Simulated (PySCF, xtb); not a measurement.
1-methylpyrrole (C₅H₇N), SMILES Cn1cccc1.

xtb with GFN2-xTB at its own geometry gives an orbital gap of 5.03 eV and a dipole moment of 2.44 D.

Geometry optimised at PBE-D3(BJ)/def2-SVP.

Q: What does B3LYP/def2-TZVP (PySCF) give? (An estimate is asked for; the answer gives what the named calculation found.)

A: gap 6.33 eV (levels -5.80 and 0.53 eV), dipole 2.10 D.
